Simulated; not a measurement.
Hs II, configuration [Rn] 5f14 6d5 7s2 (the NIST ground configuration).

Method: scalar-relativistic Kohn-Sham, TASK exchange with Perdew-Wang LDA correlation, spin-polarised, spherical densities, finite nucleus; open shells are filled with parallel spins first (spin-orbit coupling, left out, can overturn this in heavy ions); meta-GGA in the generalised Kohn-Sham scheme; Fermi nuclear charge, rms radius 5.97 fm (estimated from 0.836 A^(1/3) + 0.57 fm); computed with a radial shooting solver on a logarithmic mesh with Libxc functionals.

Energy parts (eV):
part                       energy
total                 -1157261.16
kinetic                1486542.96
electron-nucleus      -3043046.65
Hartree                 416416.88
exchange-correlation    -17174.35

Orbitals (lengths in bohr, moments of r in powers of bohr; r(max) is where P^2 peaks; r(90%) holds 90 % of the orbital's charge):
[
 {"orbital": "1s down", "occ.": "1", "eigenvalue (eV)": "-174341.2", "<r^4>": "7.851e-08", "r(90%)": "0.0199", "r(max)": "0.005803", "<1/r>": "170.6"},
 {"orbital": "1s up", "occ.": "1", "eigenvalue (eV)": "-174341.2", "<r^4>": "7.851e-08", "r(90%)": "0.0199", "r(max)": "0.005803", "<1/r>": "170.6"},
 {"orbital": "2s up", "occ.": "1", "eigenvalue (eV)": "-34922.00", "<r^4>": "9.808e-06", "r(90%)": "0.0696", "r(max)": "0.03682", "<1/r>": "40.32"},
 {"orbital": "2s down", "occ.": "1", "eigenvalue (eV)": "-34921.79", "<r^4>": "9.808e-06", "r(90%)": "0.0696", "r(max)": "0.03682", "<1/r>": "40.32"},
 {"orbital": "2p up", "occ.": "3", "eigenvalue (eV)": "-26909.98", "<r^4>": "0.00001110", "r(90%)": "0.0717", "r(max)": "0.03347", "<1/r>": "29.84"},
 {"orbital": "2p down", "occ.": "3", "eigenvalue (eV)": "-26909.79", "<r^4>": "0.00001110", "r(90%)": "0.0717", "r(max)": "0.03347", "<1/r>": "29.84"},
 {"orbital": "3s up", "occ.": "1", "eigenvalue (eV)": "-9287.023", "<r^4>": "0.0003475", "r(90%)": "0.169", "r(max)": "0.1060", "<1/r>": "14.51"},
 {"orbital": "3s down", "occ.": "1", "eigenvalue (eV)": "-9286.961", "<r^4>": "0.0003475", "r(90%)": "0.169", "r(max)": "0.1060", "<1/r>": "14.51"},
 {"orbital": "3p up", "occ.": "3", "eigenvalue (eV)": "-7133.100", "<r^4>": "0.0004889", "r(90%)": "0.185", "r(max)": "0.1133", "<1/r>": "11.66"},
 {"orbital": "3p down", "occ.": "3", "eigenvalue (eV)": "-7133.041", "<r^4>": "0.0004888", "r(90%)": "0.185", "r(max)": "0.1133", "<1/r>": "11.66"},
 {"orbital": "3d up", "occ.": "5", "eigenvalue (eV)": "-5716.885", "<r^4>": "0.0003906", "r(90%)": "0.175", "r(max)": "0.09362", "<1/r>": "10.55"},
 {"orbital": "3d down", "occ.": "5", "eigenvalue (eV)": "-5716.751", "<r^4>": "0.0003906", "r(90%)": "0.175", "r(max)": "0.09362", "<1/r>": "10.55"},
 {"orbital": "4s up", "occ.": "1", "eigenvalue (eV)": "-2609.684", "<r^4>": "0.006552", "r(90%)": "0.350", "r(max)": "0.2349", "<1/r>": "6.358"},
 {"orbital": "4s down", "occ.": "1", "eigenvalue (eV)": "-2609.553", "<r^4>": "0.006552", "r(90%)": "0.350", "r(max)": "0.2349", "<1/r>": "6.358"},
 {"orbital": "4p up", "occ.": "3", "eigenvalue (eV)": "-1909.408", "<r^4>": "0.01022", "r(90%)": "0.392", "r(max)": "0.2598", "<1/r>": "5.273"},
 {"orbital": "4p down", "occ.": "3", "eigenvalue (eV)": "-1909.290", "<r^4>": "0.01022", "r(90%)": "0.392", "r(max)": "0.2598", "<1/r>": "5.273"},
 {"orbital": "4d up", "occ.": "5", "eigenvalue (eV)": "-1368.027", "<r^4>": "0.01246", "r(90%)": "0.414", "r(max)": "0.2623", "<1/r>": "4.730"},
 {"orbital": "4d down", "occ.": "5", "eigenvalue (eV)": "-1367.872", "<r^4>": "0.01246", "r(90%)": "0.414", "r(max)": "0.2624", "<1/r>": "4.730"},
 {"orbital": "4f up", "occ.": "7", "eigenvalue (eV)": "-849.3000", "<r^4>": "0.01168", "r(90%)": "0.408", "r(max)": "0.2220", "<1/r>": "4.376"},
 {"orbital": "4f down", "occ.": "7", "eigenvalue (eV)": "-849.1456", "<r^4>": "0.01168", "r(90%)": "0.408", "r(max)": "0.2220", "<1/r>": "4.376"},
 {"orbital": "5s up", "occ.": "1", "eigenvalue (eV)": "-658.4386", "<r^4>": "0.09927", "r(90%)": "0.688", "r(max)": "0.4715", "<1/r>": "2.987"},
 {"orbital": "5s down", "occ.": "1", "eigenvalue (eV)": "-658.1045", "<r^4>": "0.09934", "r(90%)": "0.688", "r(max)": "0.4715", "<1/r>": "2.987"},
 {"orbital": "5p up", "occ.": "3", "eigenvalue (eV)": "-427.8271", "<r^4>": "0.1772", "r(90%)": "0.796", "r(max)": "0.5354", "<1/r>": "2.475"},
 {"orbital": "5p down", "occ.": "3", "eigenvalue (eV)": "-427.5527", "<r^4>": "0.1773", "r(90%)": "0.796", "r(max)": "0.5355", "<1/r>": "2.474"},
 {"orbital": "5d up", "occ.": "5", "eigenvalue (eV)": "-233.4906", "<r^4>": "0.3171", "r(90%)": "0.923", "r(max)": "0.5909", "<1/r>": "2.103"},
 {"orbital": "5d down", "occ.": "5", "eigenvalue (eV)": "-233.2325", "<r^4>": "0.3158", "r(90%)": "0.922", "r(max)": "0.5911", "<1/r>": "2.103"},
 {"orbital": "6s up", "occ.": "1", "eigenvalue (eV)": "-119.5878", "<r^4>": "2.023", "r(90%)": "1.46", "r(max)": "0.9561", "<1/r>": "1.317"},
 {"orbital": "6s down", "occ.": "1", "eigenvalue (eV)": "-118.3388", "<r^4>": "1.932", "r(90%)": "1.44", "r(max)": "0.9524", "<1/r>": "1.331"},
 {"orbital": "6p up", "occ.": "3", "eigenvalue (eV)": "-60.8961", "<r^4>": "5.421", "r(90%)": "1.87", "r(max)": "1.165", "<1/r>": "1.007"},
 {"orbital": "6p down", "occ.": "3", "eigenvalue (eV)": "-57.6599", "<r^4>": "5.019", "r(90%)": "1.83", "r(max)": "1.151", "<1/r>": "1.033"},
 {"orbital": "5f up", "occ.": "7", "eigenvalue (eV)": "-54.3346", "<r^4>": "1.048", "r(90%)": "1.23", "r(max)": "0.6693", "<1/r>": "1.626"},
 {"orbital": "5f down", "occ.": "7", "eigenvalue (eV)": "-53.5309", "<r^4>": "0.9675", "r(90%)": "1.21", "r(max)": "0.6686", "<1/r>": "1.640"},
 {"orbital": "7s up", "occ.": "1", "eigenvalue (eV)": "-17.8667", "<r^4>": "69.37", "r(90%)": "3.55", "r(max)": "2.238", "<1/r>": "0.5144"},
 {"orbital": "6d up", "occ.": "5", "eigenvalue (eV)": "-16.1389", "<r^4>": "29.03", "r(90%)": "2.86", "r(max)": "1.567", "<1/r>": "0.6725"},
 {"orbital": "7s down", "occ.": "1", "eigenvalue (eV)": "-13.9392", "<r^4>": "112.6", "r(90%)": "4.03", "r(max)": "2.408", "<1/r>": "0.4566"}
]

The highest occupied level is 7s down at -13.939 eV. The spin density at the nucleus is 172.3 e/bohr^3 (1s 5.7, 2s -14.0, 3s 7.1, 4s 8.2, 5s 2.6, 6s -224.1, 7s 386.8). Summed over all electrons, <r^2> = 70.79 bohr^2, which gives a Langevin (diamagnetic) susceptibility term of -56.1 x 10^-6 cm^3/mol. For comparison, the ionisation energy in NIST's Atomic Spectra Database is 18.2 eV (semi-empirical). In exact Kohn-Sham theory the highest level is minus the ionisation energy, but local and semilocal functionals leave it too shallow, through self-interaction and a potential that decays too fast; potentials with the right tail come closer. The electron density at the nucleus is 2.841e+07 e/bohr^3 (large components only). Spin moment in Bohr magnetons: 5.

Empty levels of this run are not shown, since the potential may be unsettled where no density lies.

The calculation behind this took 0.41 s (wall time) on one thread (processor not recorded).
